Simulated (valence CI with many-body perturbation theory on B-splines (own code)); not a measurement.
Values are calculated unless marked as measured or tabulated.
Sensitivity of CI+MBPT for Nb X

Method: relativistic CI+MBPT: four valence electrons over a frozen Dirac-Fock core [Ar] 3d10, radial functions for each j: 6 s, 6 p, 5 d, 3 f, 1 g, with the one-electron correlation potential Σ1, the two-electron term Σ2, the three-electron term Σ3, Breit, model QED; selected CI, second order for the rest, scaled by the run's own slope (own B-spline code, finite nucleus).

No measured levels were compared; by estimate levels hold to about 250 cm⁻¹ or 0.2 % of their energy and the worst to 1 %, as in measured heavy ions of charge 2 to 7; those with d or f electrons hold less well.

The reference run has the lowest level 4s²4p² ³P_0 and an ionisation energy of 180.369 eV. Its largest variational space holds 9998 state functions.

Names give the largest LS component (configuration and term), which can be under half, so a name can repeat, a term be missing and a line seem to break the LS rules; names also repeat where a configuration has a term twice.

Changed runs:
A. QED terms on → off; scale of Σ2 1 → 1.2
B. orbitals per symmetry with explicit Σ2 and valence Breit (the others get mean screening factors) 5 → 7
C. highest l in the core sums 6 → 7; lowest core n in screening and Σ2 1 → 3
D. logarithmic knot step 0.27 → 0.8 (bad on purpose)

Excitation energies of the reference run in cm⁻¹, and shifts in cm⁻¹:

```csv
Level,Reference,A,B,C,D
4s²4p² ³P_1,14213,-3.0,-0.6,+0.9,-87
4s²4p² ³P_2,22846,-27,-0.8,+2.3,-108
4s²4p² ¹D_2,46888,-74,-1.5,+5.5,-189
4s²4p² ¹S_0,75580,-168,-1.5,+10,-208
4s4p³ ⁵S°_2,181494,+1130,-5.6,-24,-1207
4s4p³ ³D°_1,228665,+722,-5.0,-1.5,-1167
4s4p³ ³D°_2,229292,+740,-5.0,-2.4,-1179
4s4p³ ³D°_3,234848,+747,-5.1,-2.4,-1220
4s4p³ ³P°_0,259255,+568,-4.9,+7.4,-1231
4s4p³ ³P°_1,261184,+552,-4.8,+8.5,-1245
4s4p³ ³P°_2,263534,+541,-4.5,+8.9,-1245
4s4p³ ¹D°_2,291814,+154,-4.1,+31,-1157
Ionisation energy (eV),180.369,-0.039,-0.0017,+0.006,+0.006
```

Timing: 4 timed runs behind this took 16 to 24 s of wall time each, on one thread of Intel Xeon 6975P-C (Granite Rapids). The hosts were shared with other jobs, which can slow a run.
